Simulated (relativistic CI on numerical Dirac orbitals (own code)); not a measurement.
# What each ingredient does to the levels of Bh⁸¹⁺

Base calculation: Dirac-Coulomb-Breit CI, KLI orbitals optimised for each configuration, model QED, unscaled Slater integrals.

CI space (outside the closed core [Ne]): 3s²3p⁶3d⁸, 3s²3p⁵3d⁹, 3s²3p⁴3d¹⁰, 3s3p⁶3d⁹, 3p⁶3d¹⁰, 3s3p⁵3d¹⁰, 3s²3p⁶3d⁷4s, 3s²3p⁶3d⁷4p, 3s²3p⁴3d⁹4s, 3s²3p⁶3d⁷4d, 3s²3p⁵3d⁸4s, 3s²3p⁶3d⁷4f, 3s²3p⁴3d⁹4p, 3s²3p⁶3d⁶4s², 3s²3p⁵3d⁸4p, 3s²3p⁴3d⁹4d, 3s²3p⁶3d⁶4s4p, 3s3p⁵3d⁹4s, 3s²3p⁵3d⁸4d, 3s²3p⁶3d⁶4s4d, 3s²3p⁶3d⁷5s, 3s²3p⁶3d⁶4p², 3s²3p⁵3d⁷4s², 3s²3p⁵3d⁸4f, 3s3p⁵3d⁹4p, 3s²3p⁶3d⁷5p, 3s3p⁶3d⁸4s, 3s²3p⁶3d⁶4p4d, 3s²3p⁶3d⁷5d, 3s²3p⁵3d⁷4s4p, 3s3p⁵3d⁹4d, 3s²3p⁶3d⁷5f, 3s²3p⁶3d⁷5g, 3p⁶3d⁹4s, 3s3p⁶3d⁸4p, 3s²3p⁴3d⁸4s². Levels of other configurations are missing.

Variants: (1) Breit term removed. Shifts of the energy above 3s²3p⁶3d⁸ ³F4, in eV, for the lowest level and the first level of each name with at least 55 % of one term (blank where a level changes its place among those of its configuration and J or its character, or is not in the variant):

```csv
Level,Base,Δ(1)
3s²3p⁶3d⁸ ³F4,0.00,0.00
3s²3p⁶3d⁸ ¹S0,51.03,-5.70
3s²3p⁶3d⁸ ³F3,385.47,+5.12
3s²3p⁶3d⁸ ¹G4,407.01,+7.70
3s²3p⁶3d⁸ ³P1,411.55,+1.80
3s²3p⁶3d⁸ ³F2,782.50,+10.86
3s²3p⁶3d⁸ ³P0,823.33,+7.38
3s²3p⁵3d⁹ ³F°4,987.44,+8.87
3s²3p⁵3d⁹ ³D°3,1029.82,+8.33
3s²3p⁵3d⁹ ¹P°1,1048.42,+5.93
3s²3p⁵3d⁹ ³P°0,1411.04,+11.42
3s²3p⁴3d¹⁰ ³P2,2026.55,+15.99
3s²3p⁴3d¹⁰ ¹S0,2060.88,+13.81
3s²3p⁵3d⁹ ³F°2,3498.45,+35.53
```

At this charge energies of transitions that change n are usually good to better than 1 %, and those within a shell (Δn = 0) to a few per cent.

Ionisation energy from the two ground configurations alone: base 11339 eV; Breit term removed 11351.4 eV. The NIST ASD value (theoretical) is 11340 eV.

LS names give the leading component of a level, which can be under half, so a name can repeat, a term be missing and a line seem to break the LS rules.

Of two timed runs behind this, the shorter took 8 s of wall time and the longer 12 s, on one thread (processor not recorded).
